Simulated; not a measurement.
All-electron atom: In4+ in [Ar] 3d10 4s1.75 4p6 4d9 5s0.25 (fractional occupations, a model configuration).

Method: scalar-relativistic Kohn-Sham, SCAN, spin-polarised, spherical densities, finite nucleus; open shells are filled with parallel spins first (spin-orbit coupling, left out, can overturn this in heavy ions); meta-GGA in the generalised Kohn-Sham scheme; Fermi nuclear charge, rms radius 4.6156 fm; computed with a radial shooting solver on a logarithmic mesh with Libxc functionals.

Energy parts (hartree):
part                        energy
total                  -5877.53232
kinetic                 6126.36677
electron-nucleus      -14126.99665
Hartree                 2281.96086
exchange-correlation    -158.86330

Orbitals (lengths in bohr, moments of r in powers of bohr; r(max) is where P^2 peaks; r(90%) holds 90 % of the orbital's charge):
orbital  occ.  eigenvalue (hartree)   r(max)     <r^2>      <r>  r(90%)
1s up       1             -1023.776  0.01922  0.001195  0.02972  0.0534
1s down     1             -1023.771  0.01922  0.001195  0.02972  0.0534
2s up       1             -155.5205   0.1085   0.01945   0.1284   0.198
2s down     1             -155.5074   0.1085   0.01945   0.1284   0.198
2p up       3             -139.6526  0.08696   0.01537   0.1122   0.183
2p down     3             -139.6405  0.08695   0.01536   0.1122   0.183
3s up       1             -31.30116   0.3149    0.1382   0.3477   0.511
3s down     1             -31.29387   0.3150    0.1382   0.3477   0.511
3p up       3             -26.05883   0.3085    0.1394   0.3465   0.521
3p down     3             -26.04944   0.3086    0.1393   0.3465   0.521
3d up       5             -17.95729   0.2586    0.1249   0.3242   0.511
3d down     5             -17.94273   0.2587    0.1249   0.3242   0.511
4s up       1              -6.40242   0.7698    0.8041   0.8438    1.22
4s down  0.75              -6.33811   0.7701    0.8053   0.8444    1.22
4p up       3              -4.81808   0.8137    0.9437   0.9102    1.33
4p down     3              -4.75609   0.8141    0.9457   0.9111    1.34
4d up       5              -2.49694   0.9131     1.406    1.096    1.68
4d down     4              -2.43986   0.9138     1.414    1.099    1.68
5s up    0.25              -1.67612    1.878     4.751    2.062    2.94

The highest occupied level is 5s up at -45.610 eV. The spin density at the nucleus is 98.88 e/bohr^3 (1s 0.39, 2s -0.31, 3s 0.92, 4s 84.14, 5s 13.75). The electron density at the nucleus is 1.793e+05 e/bohr^3 (large components only). Spin moment in Bohr magnetons: 1.5. Summed over all electrons, <r^2> = 23.44 bohr^2, which gives a Langevin (diamagnetic) susceptibility term of -18.6 x 10^-6 cm^3/mol. The density falls to 0.001 e/bohr^3 at r = 2.94 bohr.

Empty levels of this run are not shown, since the potential may be unsettled where no density lies.

Run time: the run behind this took 0.26 s of wall time on one thread (processor not recorded).
